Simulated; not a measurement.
Reactions of C2H9AlN2 (`C[N](C)[AlH][NH2]`).

Gas-phase electronic energies from the program, PBE0-D4/def2-TZVP geometries. CBS: MP2 limit from def2 TZ/QZ plus the TZ coupled-cluster correction, frozen cores. This one scheme is used for every species, atoms too. DFT in def2-TZVPP. No spin–orbit coupling; open shells (•) take unrestricted orbitals. Spin–orbit coupling would lower the free atoms: a little for Al, C. def2 core potentials past Kr. For In, Se outer-core shells are correlated without core-valence functions, so the limit isn't a true one: a few kJ/mol of doubt a bond, and 10 to 20 or more in all where bonds break to atoms. Scalar relativity is left out up to krypton. One conformer a species, not always the lowest.

```csv
reaction,CCSD(T)/CBS(def2) (kJ/mol)
`C[N](C)[AlH][NH2]` + `NB(N)O` → `CNB(N)O` + `C[NH][AlH][NH2]`,8
`C[N](C)[AlH][NH2]` + `[SiH3]CC=[Se]` → `[NH2][AlH][CH2]C=[Se]` + `CN(C)[SiH3]`,22
`C[N](C)[AlH][NH2]` + `[OH][In]([F])[SH]` → `C[O][In]([F])[SH]` + `C[NH][AlH][NH2]`,35
`C[N](C)[AlH][NH2]` + CH₃OH → `C[O][AlH][NH2]` + `CNC`,?
`C[N](C)[AlH][NH2]` → `C[CH2][Al]([NH2])[NH2]`,?
`C[N](C)[AlH][NH2]` + `O=[CH][AlH][F]` → `C[N](C)[AlH][F]` + `[NH2][AlH][CH]=O`,-15
`C[N](C)[AlH][NH2]` + `C=C[SiH3]` → `C=[CH][AlH][NH2]` + `CN(C)[SiH3]`,?
`C[N](C)[AlH][NH2]` → Al• + 2 C• + 9 H• + 2 N•,5018
`C[N](C)[AlH][NH2]` + `C=[N][AlH2]` → `C=[N][AlH][NH2]` + `C[N](C)[AlH2]`,-1
`C[N](C)[AlH][NH2]` + `C#CN` → `NC#[C][AlH][NH2]` + `CNC`,7
```

(1) Fill in the missing values. (Best estimate.)

Largest T1 diagnostic: 0.018, for Al•.

Answers

(1) Computed: `C[N](C)[AlH][NH2]` + CH₃OH → `C[O][AlH][NH2]` + `CNC`: -48.0 kJ/mol; `C[N](C)[AlH][NH2]` → `C[CH2][Al]([NH2])[NH2]`: -98.6 kJ/mol; `C[N](C)[AlH][NH2]` + `C=C[SiH3]` → `C=[CH][AlH][NH2]` + `CN(C)[SiH3]`: +35.7 kJ/mol.

Wall times of runs on species here (6 to 14 atoms): PBE0-D4/def2-TZVPP single point (23 runs), 0.6 to 8 s each; PBE0-D4/def2-TZVP vibrational analysis (19 runs), 15 s to 6.6 min each. They ran on 2 to 4 threads of various AMD EPYC, Arm Neoverse and Intel Xeon processors (where recorded). Some hosts were shared with other jobs. The program was a development build.
